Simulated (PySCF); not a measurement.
Finite-field polarisability of Ge⁺ (germanium, charge +1)

[Ar] 3d10 4s2 4p1, 2P determinant. Computed with PySCF 2.14 in ANO-RCC-VTZP (6s5p3d1f, 43 functions), with scalar relativity by spin-free X2C-1e. Frozen: [Ar] 3d10. Energy changes in a uniform field (μhartree):

```csv
axis,F (au),HF,MP2,CCSD,CCSD(T)
x,0.0035,-99.480,-95.468,-93.503,-93.435
x,0.007,-397.932,-381.888,-374.029,-373.754
y,0.0033,-99.064,-96.208,-94.180,-94.120
y,0.0066,-396.315,-384.897,-376.791,-376.547
```

By symmetry the remaining axis equals x.

(1) Derive α along x at CCSD(T) from the two fields.

(2) And the mean polarisability at each level?

The basis has no added diffuse functions, which lowers α.

## Answers

(1) With ΔE = −αF²/2 − γF⁴/24, α = −(16 ΔE(F) − ΔE(2F))/(6F²) = 15.25 bohr³.

(2) The components xx, yy, zz at CCSD(T) are 15.25, 17.28, 15.25, the third axis being equal by symmetry to one of the two computed. Means: HF 16.89, MP2 16.28, CCSD 15.94, CCSD(T) 15.93 bohr³.
